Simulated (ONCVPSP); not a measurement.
## Pseudopotential generation for Pu (Z = 94): ONCV, LDA (Perdew-Zunger), scalar-relativistic.

ONCVPSP 4.0.1 input, shortened (lines: element, Z, core and valence counts, functional; n l f; lmax; l rc ep ncon nbas qcut; lloc lpopt rc5 dvloc0; l nproj debl; icmod fcfact rcfact), LDA (Perdew-Zunger), scalar-relativistic:

```
  Pu 94.00   13    4        3      upf
    1    0    2.00
    2    0    2.00
    2    1    6.00
    3    0    2.00
    3    1    6.00
    3    2   10.00
    4    0    2.00
    4    1    6.00
    4    2   10.00
    4    3   14.00
    5    0    2.00
    5    1    6.00
    5    2   10.00
    5    3    6.00
    6    0    2.00
    6    1    6.00
    7    0    2.00
    3
    0    1.90    0.00    5    8    6.10
    1    2.60    0.00    3    8    5.90
    2    2.55    0.18    4    8    4.10
    3    1.15    0.00    4    8    8.90
    4    5    0.95    6.00
    0    2    2.00
    1    2    2.50
    2    2    2.10
    3    1    1.50
    3    2.75    1.65
```

All-electron outer shells of the reference configuration (LDA (Perdew-Zunger), scalar-relativistic, ld1.x):

| shell | level (eV) | outermost node (bohr) | outermost maximum (bohr) |
| --- | --- | --- | --- |
| 6s | -49.25 | 0.75 | 1.29 |
| 6p | -22.54 | 0.85 | 1.56 |
| 7s | -4.04 | 1.69 | 3.43 |
| 5f | -2.13 | 0.42 | 0.99 |

Question: Does the generator finish with these settings?

Answer: No. ONCVPSP 4.0.1 stopped with "ERROR pspot: first pseudo wave function has node, program will stop": the optimised pseudo-wave of the first projector has a node, so the radial equation cannot be inverted for a potential. It happened in the s channel.

The ONCVPSP run behind this lasted 0.32 s of wall time on one thread (processor not recorded).
